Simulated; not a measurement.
All-electron atom: the curium ion Cm88+ in [He] 2s2 2p4.

All-electron calculation, scalar-relativistic Kohn-Sham, exchange-only LDA, spin-polarised, spherical densities, point nucleus; open shells are filled with parallel spins first (spin-orbit coupling, left out, can overturn this in heavy ions). Program: a radial shooting solver on a logarithmic mesh with Libxc functionals.

Energy parts (hartree):
total: -17851.5848
kinetic: 23326.8802
electron-nucleus: -41808.6075
Hartree: 777.0782
exchange: -146.9357

Orbitals (lengths in bohr, moments of r in powers of bohr):
| orbital | occ. | eigenvalue (hartree) | <r> | <r^4> |
|---|---|---|---|---|
| 1s up | 1 | -5124.271 | 0.01276 | 1.537e-07 |
| 1s down | 1 | -5122.421 | 0.01276 | 1.535e-07 |
| 2s up | 1 | -1255.266 | 0.05259 | 0.00001886 |
| 2s down | 1 | -1252.445 | 0.05264 | 0.00001893 |
| 2p up | 3 | -1093.057 | 0.04925 | 0.00001726 |
| 2p down | 1 | -1089.910 | 0.04931 | 0.00001736 |

The highest occupied level is 2p down at -29658 eV. Summed over all electrons, <r^2> = 0.01891 bohr^2, which gives a Langevin (diamagnetic) susceptibility term of -0.015 x 10^-6 cm^3/mol.

Cost: the calculation behind this took 0.11 s (wall time) on one thread (processor not recorded).
